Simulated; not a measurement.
Stretching the B1–H5 bond in C2H3B (SMILES BC#C) (multiplicity 1 held, fragments rigid). Energies count from the point at 1.189 Å.
Geometry at that point (charge 0, multiplicity 1):
```xyz
6

B     -1.19336    -0.05181    -0.71503
C      0.09243     0.00401     0.05538
C      1.12929     0.04903     0.67664
H      2.04114     0.08862     1.22300
H     -1.95464     0.86080    -0.66658
H     -1.44998    -1.00862    -1.37338
```

Restricted levels (R-, RO-) in cc, def2 and unpolarised 6-31G sets keep to the state of the molecule at rest. Unrestricted levels (U-) break spin symmetry where that is lower. Active spaces are followed from a long bond inwards. Levels need not reach the same state.

Frozen-core correlation.

Codes used: the program with Gaussian orbitals. Values without a source in brackets are computed.

| level | energy at R = 3.806 Å (kcal/mol) |
|---|---|
| U-HF/cc-pVDZ | 84.98 |
| R-MP2/cc-pVDZ | 137.87 |
| R-SCS-MP2/cc-pVDZ | [?] |
| U-CCSD/cc-pVDZ | 103.79 |
| U-CCSD(T)/cc-pVDZ | 103.93 |
| R-CCSDT/cc-pVDZ | 103.85 |
| CASSCF(2,2)/cc-pVDZ | [?] |
| FIC-MRCISD on CASSCF(2,2)/cc-pVDZ | 102.52 |
| FIC-MRCISD+Q on CASSCF(2,2)/cc-pVDZ | 103.49 |

Fill in the missing entries.


- R-SCS-MP2/cc-pVDZ, energy at R = 3.806 Å (kcal/mol): 132.66
- CASSCF(2,2)/cc-pVDZ, energy at R = 3.806 Å (kcal/mol): 94.99

Doubts at one or more of the structures used: a spin-contaminated determinant (U-HF/cc-pVDZ, U-CCSD/cc-pVDZ, U-CCSD(T)/cc-pVDZ); a restricted determinant that unrestricted orbitals would lower (R-MP2/cc-pVDZ, R-SCS-MP2/cc-pVDZ, R-CCSDT/cc-pVDZ); other coupled-cluster roots lie near (R-CCSDT/cc-pVDZ); T1 above 0.05 (R-CCSDT/cc-pVDZ).
